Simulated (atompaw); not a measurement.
**K (Z = 19) PAW (atompaw): all-electron and pseudo phase curves**

K (Z = 19), PAW, made with atompaw 4.2.0.5 (LDA (PW92), scalar-relativistic). Core [Ne], reference 3s2 3p6 4s1 4p0. Waves: 3s (bound): rc 1.70 bohr; 4s (bound): rc 2.35 bohr; 3p (bound): rc 1.95 bohr; 4p (bound, empty): rc 2.35 bohr; 3d channel at 0.3 Ry: rc 2.35 bohr. Local part: bessel scheme, radius 2.10 bohr. Core correction: smooth core density matched at 1.50 bohr. Augmentation charge: sinc compensation charge, radius 1.90 bohr; PAW radius 2.35 bohr; waves and projectors: custom polynom2 7 10 vanderbiltortho.

The phase is arctan(r·u′/u) with u = r·R(r), unwrapped; energies in Ry, scanned from -5 to 5 Ry. A pole is an energy at which the radial function vanishes at the test radius. The pseudo phase is shifted by a multiple of π to meet the all-electron one at the reference energy, and phase errors are pseudo minus all-electron; the curves can meet again beyond the range given. Levels narrower than the energy grid can be missing from the lists of poles.

**Question.** For each channel, where are the poles, and over which energies does the pseudopotential scatter like the atom?

**Answer.**

```csv
channel,radius (bohr),reference energy (Ry),"poles, all-electron","poles, pseudo",unbroken range about the reference energy with phases within 0.05 rad,phase error 1 Ry above the reference energy (rad)
s,2.36,-0.18,-2.33,"-2.33, 4.76",the whole range,-0.006
p,2.36,-0.06,-0.96,-0.96,the whole range,+0.000
d,2.36,0.30,1.12,1.51,0.1 to 0.8,+0.093
```

Phases in the p channel:

```
E (Ry)  all-electron  pseudo
 -5.00         1.361   1.361
 -4.76         1.354   1.355
 -4.52         1.347   1.347
 -4.28         1.338   1.338
 -4.04         1.328   1.328
 -3.80         1.316   1.316
 -3.56         1.302   1.302
 -3.32         1.286   1.286
 -3.08         1.264   1.265
 -2.84         1.237   1.237
 -2.60         1.198   1.198
 -2.36         1.139   1.139
 -2.12         1.033   1.033
 -1.88         0.788   0.789
 -1.64        -0.032  -0.032
 -1.40        -1.113  -1.113
 -1.16        -1.453  -1.453
 -0.92        -1.588  -1.588
 -0.68        -1.664  -1.664
 -0.44        -1.718  -1.718
 -0.20        -1.762  -1.762
  0.04        -1.802  -1.802
  0.28        -1.843  -1.843
  0.52        -1.887  -1.887
  0.76        -1.939  -1.939
  1.00        -2.003  -2.002
  1.24        -2.087  -2.085
  1.48        -2.203  -2.200
  1.72        -2.374  -2.368
  1.96        -2.635  -2.623
  2.20        -3.016  -2.995
  2.44        -3.458  -3.431
  2.68        -3.825  -3.799
  2.92        -4.072  -4.051
  3.16        -4.233  -4.216
  3.40        -4.342  -4.327
  3.64        -4.419  -4.407
  3.88        -4.477  -4.465
  4.12        -4.522  -4.511
  4.36        -4.558  -4.547
  4.60        -4.587  -4.577
  4.84        -4.612  -4.602
```

Cost: the atompaw run behind this took 2.3 s (wall time) on one thread (processor not recorded).
